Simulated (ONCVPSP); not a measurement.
**Pseudopotential generation for U: ONCV, PBE, scalar-relativistic.**

- Element: uranium (U)
- Generator: ONCVPSP 4.0.1
- Type: optimised norm-conserving Vanderbilt (ONCV)
- Functional: PBE
- Relativity: scalar-relativistic
- Frozen core: [Xe] 4f14 5d10
- Valence charge: 14
- Reference configuration: 5f3 6s2 6p6 6d1 7s2
- Partial waves: 6s+7s: rc 2.50 bohr, ncon 4, nbas 8, qcut 3.6 1/bohr, 2 projectors; 6p: rc 2.85 bohr, ncon 4, nbas 8, qcut 5.1 1/bohr, 1 projector; 6d: rc 3.45 bohr, ncon 4, nbas 8, qcut 5.5 1/bohr, 2 projectors, debl 1.5 Ha; 5f: rc 1.75 bohr, ncon 3, nbas 8, qcut 11.6 1/bohr, 2 projectors, debl 0.9 Ha
- Local potential: polynomial inside 1.30 bohr (lpopt 1, dvloc0 0 Ha)
- Core correction: Teter function, fcfact 6, rcfact 1.6

Poles of the logarithmic derivatives, all-electron (AE) and pseudo (PS). Narrow ghost or core levels that the grid stepped over were put in at their known energies. s: poles at -1.6, 2.6 (AE) and -1.6, -0.9, 2.6 (PS) Ha. p: poles at -0.7, 2.5 (AE) and -0.7, -0.1, 2.7 (PS) Ha. d: poles at 0.2, 2.3 (AE) and 0.2, 2.2, 3.8 (PS) Ha. f: poles at 0.6 (AE) and 0.6 (PS) Ha. Test radii: s 2.53, p 2.89, d 3.50, f 1.78 bohr.

- Cutoffs needed: 42 Ha and 49 Ha (the cutoffs (Ha) at which the residual kinetic energy of the hardest occupied pseudo-wave falls to 1 and 0.1 mHa per electron)
- Ghost test: ghosts flagged at negative energy: s at -24.1 eV, p at -5.6 eV; GHOST(+) flagged for d at 103.2 eV; a true bound ghost makes a file unfit for plane-wave use
- Configuration tests: 1 of 4 tests not solved or not reliable
- rms error of d²Exc/dni dnj: 5.50 mHa without and 2.78 mHa with the model core

The ONCVPSP run behind this took 6 s on one thread (processor not recorded).
